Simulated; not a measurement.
Program: an electronic-structure code.

input.yaml

```yaml
crystal:
  periodic: [false, false, false]
  atoms:
    - { symbol: "N", position_ang: [-2.454623, 0.512507, 0.819072] }
    - { symbol: Al, position_ang: [-0.903399, 0.249996, 0.120893] }
    - { symbol: C, position_ang: [-0.170967, -0.392922, -1.506715] }
    - { symbol: C, position_ang: [1.205427, -0.484354, -0.745819] }
    - { symbol: C, position_ang: [0.960632, 0.327545, 0.595391] }
    - { symbol: O, position_ang: [1.586449, -0.379223, 1.716625] }
    - { symbol: H, position_ang: [-3.359032, 0.349275, 0.348623] }
    - { symbol: H, position_ang: [-2.634697, 0.829063, 1.784997] }
    - { symbol: H, position_ang: [-0.113111, 0.330936, -2.328183] }
    - { symbol: H, position_ang: [-0.474124, -1.353968, -1.935995] }
    - { symbol: H, position_ang: [1.425028, -1.528834, -0.475095] }
    - { symbol: H, position_ang: [2.061077, -0.111104, -1.328732] }
    - { symbol: H, position_ang: [1.414307, 1.337196, 0.483919] }
    - { symbol: H, position_ang: [1.443836, 0.284786, 2.479819] }
magnetization:
  spin_polarized: true
  initial_magnetization: 1
basis:
  gaussian: { orbitals: STO-3G }
hamiltonian:
  xc: pbe0
  dispersion: d4
md:
  timestep: 0.5
  n_steps: 25
  ensemble: nvt_nose_hoover
  temperature: 300.0
  initial_velocities: maxwell_boltzmann
  seed: 691204
```

Run as:

```bash
$ dft run input.yaml --threads 1 --pin off --max-ram 2048MiB --backend cpu --events-out ev --progress --plain --runs-dir out
```

Problem. What does the program answer?

Solution. The program refused the input.

```
Error: a molecule whose nuclei and cores have a total charge of 54 cannot have a net charge of 0 together with 1 unpaired electrons
```

Timing: the PBE0-D4/STO-3G dynamics run behind this (14 atoms in its input) lasted 0.04 s of wall time on one thread of Intel Xeon Platinum 8259CL (Skylake/Cascade Lake). The host was shared with other jobs. The program was a development build.
